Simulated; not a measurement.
Reaction (formal exchange of groups at the Al–Si bond): `[AlH2][SiH]1C[SiH2]1` + silanol → `O[SiH2][AlH2]` + `C1[SiH2][SiH2]1`

Gas-phase electronic energies from the program, PBE0-D4/def2-TZVP geometries. CBS: MP2 limit from def2 TZ/QZ plus the TZ coupled-cluster correction, frozen cores. DFT in def2-TZVPP. Each species was taken in one conformer, which may not be the lowest.

Problem. Is it downhill or uphill in electronic energy at CCSD(T)/CBS, and by how much? (Estimate.)

Solution. The calculation gave: Uphill: ΔE = +63.3 kJ/mol.

Problem. What do these levels give: revPBE-D4, PBE0-D4, r2SCAN0-D4, ωB97X-V, ωB97M-V, BLYP, r2SCAN0, HF/def2-SVP, CCSD/def2-TZVPP, CCSD(T)/def2-TZVPP, MP2/def2-QZVPP, SCS-MP2/def2-QZVPP? (Estimate.)

Solution. Computed: revPBE-D4 69.3, PBE0-D4 65.1, r2SCAN0-D4 65.5, ωB97X-V 49.8, ωB97M-V 62.8, BLYP 52.0, r2SCAN0 64.4, HF/def2-SVP 24.4, CCSD/def2-TZVPP 55.2, CCSD(T)/def2-TZVPP 63.7, MP2/def2-QZVPP 68.7, SCS-MP2/def2-QZVPP 59.3 kJ/mol.

Problem. What do rigid-rotor, harmonic-oscillator terms from PBE0-D4/def2-TZVP frequencies (298.15 K, 1 bar) make of the CCSD(T)/CBS value? (Estimate.)

Solution. The calculation gave: ΔZPE = -3.9 kJ/mol, ΔH = +60.2 kJ/mol, ΔS = 13 J/(mol·K), ΔG = +56.5 kJ/mol.

Largest T1 diagnostic among the species: 0.015.

In def2-TZVPP, CCSD(T) changes the Hartree–Fock value by +38.1 kJ/mol (the triples alone add +8.5 kJ/mol) and MP2 changes it by +43.4 kJ/mol. From r2SCAN to r2SCAN0 (25 % exact exchange), in def2-TZVPP and without D4, ΔE moves by −4.1 kJ/mol. Leaving LDA and LC-ωPBE aside and taking each functional with its dispersion term where it has one, the values, not all of them listed here, spread over 21.4 kJ/mol, from CAM-B3LYP-D4 to PBE-D4. LDA lies +10.1 kJ/mol from PBE without D4.

Wall-clock times of runs on species here (6 to 11 atoms): CCSD(T)/def2-SVP single point (4 runs), 0.4 to 6.5 s each; CAM-B3LYP-D4/def2-TZVPP single point (4 runs), 1.1 to 11 s each; B97M-V/def2-TZVPP single point (4 runs), 3.5 to 21 s each; PBE0-D4/def2-TZVP vibrational analysis (4 runs), 22 s to 6.6 min each. They ran on 2 threads of various AMD EPYC, Arm Neoverse and Intel Xeon processors (where recorded). Some hosts were shared, so the times are rough. The program was a development build.
